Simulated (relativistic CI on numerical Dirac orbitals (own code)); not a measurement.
## Sensitivity of the levels of Rg LXXVI to α and to the nuclear radius

Computed by Dirac-Coulomb-Breit CI, orbitals from a KLI potential per configuration, derivatives by finite differences, unscaled Slater integrals, QED left out (own radial code, finite nucleus).

CI space (outside the closed core [Ar] 3d10): 4s2 4p6, 4s2 4p5 4d, 4s2 4p5 4f, 4s 4p6 4d, 4s 4p6 4f, 4p6 4d2, 4p5 4d3, 4p5 4d2 4f. Double excitations out of closed p, d and f shells are left out; levels of such configurations are missing from the list, as are those of other unlisted configurations, and high levels can miss mixing partners.

With x = (α/α₀)² − 1 an excitation energy changes as ω = ω₀ + qx; K = 2q/ω₀ is the relative enhancement. Terms are leading LS components, so labels can repeat. The field-shift factor is F = δν/δ⟨r²⟩ for the transition from the lowest level.

Lowest level 4s2 4p6 1S_0.

```csv
Level,ω₀ (cm⁻¹),q (cm⁻¹),K,F (GHz/fm²)
4s2 4p5 4d 3P°_0,2334113,238100,0.204,404
4s2 4p5 4d 3P°_1,2424941,251700,0.208,412
4s2 4p5 4d 3F°_3,2440917,238000,0.195,395
4s2 4p5 4d 3D°_2,2463735,240500,0.195,407
4s2 4p5 4d 3F°_4,3660637,1.579e+06,0.863,739
4s2 4p5 4d 1D°_2,3697670,1.581e+06,0.855,760
4s2 4p5 4d 3D°_3,3772502,1.581e+06,0.838,767
4s2 4p5 4d 1P°_1,4027282,1.608e+06,0.798,730
4s2 4p5 4f 3D_1,6440259,1.618e+06,0.502,1070
4s2 4p5 4f 3G_4,6514127,1.599e+06,0.491,1250
4s2 4p5 4f 3D_2,6526829,1.621e+06,0.497,1170
4s2 4p5 4f 3F_3,6564279,1.603e+06,0.488,1250
4s2 4p5 4f 3G_5,6888226,1.979e+06,0.575,1370
```

At this charge energies of transitions that change n are usually good to better than 1 %, and those within a shell (Δn = 0) to a few per cent.
